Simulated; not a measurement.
Species: the rhenium ion Re2+. Configuration: [Kr] 4d10 4f14 5s1.75 5p6 5d5 6d0.25 (fractional occupations, a model configuration).

All-electron calculation, scalar-relativistic Kohn-Sham, LDA (Slater exchange, VWN5 correlation), spin-polarised, spherical densities, point nucleus; open shells are filled with parallel spins first (spin-orbit coupling, left out, can overturn this in heavy ions). Program: a radial shooting solver on a logarithmic mesh with Libxc functionals.

Energy parts (eV):
| part | energy |
|---|---|
| total | -453911.61 |
| kinetic | 501581.88 |
| electron-nucleus | -1122554.16 |
| Hartree | 175779.13 |
| exchange-correlation | -8718.46 |

Orbitals (lengths in bohr, moments of r in powers of bohr; r(max) is where P^2 peaks):
orbital,occ.,eigenvalue (eV),<1/r>,<r>,r(max)
1s up,1,-71627.44,88.73,0.01804,0.01125
1s down,1,-71627.39,88.73,0.01804,0.01125
2s up,1,-12436.07,20.76,0.07625,0.06456
2s down,1,-12435.78,20.76,0.07625,0.06456
2p up,3,-10858.83,18.75,0.06836,0.05304
2p down,3,-10858.59,18.75,0.06836,0.05304
3s up,1,-2893.518,7.686,0.1976,0.1821
3s down,1,-2893.373,7.686,0.1976,0.1821
3p up,3,-2428.551,7.082,0.1980,0.1804
3p down,3,-2428.399,7.082,0.1980,0.1804
3d up,5,-1900.719,6.689,0.1793,0.1468
3d down,5,-1900.503,6.689,0.1793,0.1468
4s up,1,-618.5583,3.275,0.4408,0.4127
4s down,1,-618.2508,3.275,0.4408,0.4127
4p up,3,-465.9976,2.971,0.4689,0.4331
4p down,3,-465.6808,2.972,0.4688,0.4332
4d up,5,-274.6349,2.648,0.5004,0.4433
4d down,5,-274.2463,2.649,0.5000,0.4433
5s up,1,-105.5456,1.295,1.035,0.9375
5s down,0.75,-103.1347,1.306,1.029,0.9333
5p up,3,-67.2932,1.093,1.204,1.060
5p down,3,-64.3569,1.104,1.196,1.053
4f up,7,-62.1305,2.161,0.5817,0.4162
4f down,7,-61.4629,2.171,0.5770,0.4158
5d up,5,-24.6680,0.7451,1.734,1.398
6s up,0,-22.3475,0.4870,2.615,2.342
5d down,0,-21.3423,0.7386,1.766,1.388
6s down,0,-19.9159,0.4650,2.723,2.399
6p up,0,-15.0409,0.3875,3.269,2.891
6p down,0,-13.3921,0.3611,3.469,3.031
6d up,0.25,-7.7222,0.2467,5.176,4.696
6d down,0,-7.0793,0.2303,5.528,5.021
5f up,0,-5.3166,0.2044,5.794,5.145
5f down,0,-4.7991,0.1766,6.549,5.877
7d up,0,-3.9311,0.1409,9.652,9.720
7d down,0,-3.7019,0.1340,10.16,10.28

The highest occupied level is 6d up at -7.722 eV. The configuration is held as typed, so some empty levels lie below it. Spin moment in Bohr magnetons: 5.5.

Run time: the run behind this took 0.34 s of wall time on one thread (processor not recorded).
